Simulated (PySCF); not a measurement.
BF3 (SMILES FB(F)F), singlet, at a GFN2-xTB geometry; CCSD/6-31G run with PySCF.

This input is right and runs as meant.

The PySCF input:
```python
from pyscf import gto, scf, cc

mol = gto.M(
    atom='''
B 
F  1 1.300379
F  1 1.300379 2 120.000000
F  1 1.300379 2 120.000000 3 -180.000000
''',
    basis='6-31g',
    verbose=4,
)

mf = scf.RHF(mol)
mf.kernel()

mycc = cc.CCSD(mf)
mycc.kernel()
print('E(CCSD) = %.10f' % mycc.e_tot)
```

It converges to -323.49831 Eh.

Edit:
```diff
 mf = scf.RHF(mol)
+mf.max_cycle = 2
 mf.kernel()
```

**Question.** What happens when this is run?

**Answer.** The correlated step ran on an unconverged SCF. The run doesn't converge: `SCF not converged.`.

Edit:
```diff
 F  1 1.300379
-F  1 1.300379 2 120.000000
+F  1 1.300379 2 2.094395
 F  1 1.300379 2 120.000000 3 -180.000000
```

**Question.** Predict the outcome of the edited job.

**Answer.** The angle in row 3 of the Z-matrix is in radians. The run ends without an error, but with the wrong result: 381.85199 Eh against -323.49831 Eh for the correct input (705.35 Eh). Signs: nuclear repulsion 994.59 Eh in place of 112.03 Eh.

Edit:
```diff
     basis='6-31g',
+    charge=1,
 )
```

**Question.** Predict the outcome of the edited job.

**Answer.** The charge was typed as 1. The program stops before any SCF cycle: `RuntimeError: Electron number 31 and spin 0 are not consistent`.

Edit:
```diff
 mycc = cc.CCSD(mf)
+mycc.max_cycle = 3
 mycc.kernel()
```

**Question.** What happens when this is run?

**Answer.** mycc.max_cycle is too small. The run doesn't converge: `CCSD not converged`.
